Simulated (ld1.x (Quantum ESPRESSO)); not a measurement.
BP86 TM dataset for Ac (Z = 89), scalar-relativistic all-electron reference.

| Quantity | Value |
| --- | --- |
| Element | actinium |
| Generator | ld1.x (Quantum ESPRESSO) 7.5 |
| Type | norm-conserving Troullier–Martins (Kleinman–Bylander form) |
| Functional | BP86 |
| Relativity | scalar-relativistic |
| Frozen core | [Xe] 4f14 5d10 |
| Valence charge | 11 |
| Reference configuration | 6s2 6p6 6d1.5 7s1.5 7p0 |
| Partial waves | 6p (bound): rc 3.20 bohr; 6d (bound): rc 3.85 bohr; 5f channel at 0.05 Ry: rc 3.70 bohr; 6s (bound): rc 2.40 bohr |
| Local potential | the s channel |
| Core correction | none |

Occupied shells without a wave of their own: 7s. They enter only through the test configuration that unscreens the potential.

(1) Does the generator finish with these settings?

## Answers

(1) No. ld1.x (Quantum ESPRESSO) 7.5 stopped with "run_pseudo: Errors in PS-KS equation": the pseudo-atom solver did not find the valence states with the expected number of nodes, which is the usual sign of a ghost state. Before that it printed "Warning: n=2, l=1 expected 0 nodes, found 1".

The run behind this lasted 0.48 s of wall time on one thread (processor not recorded).
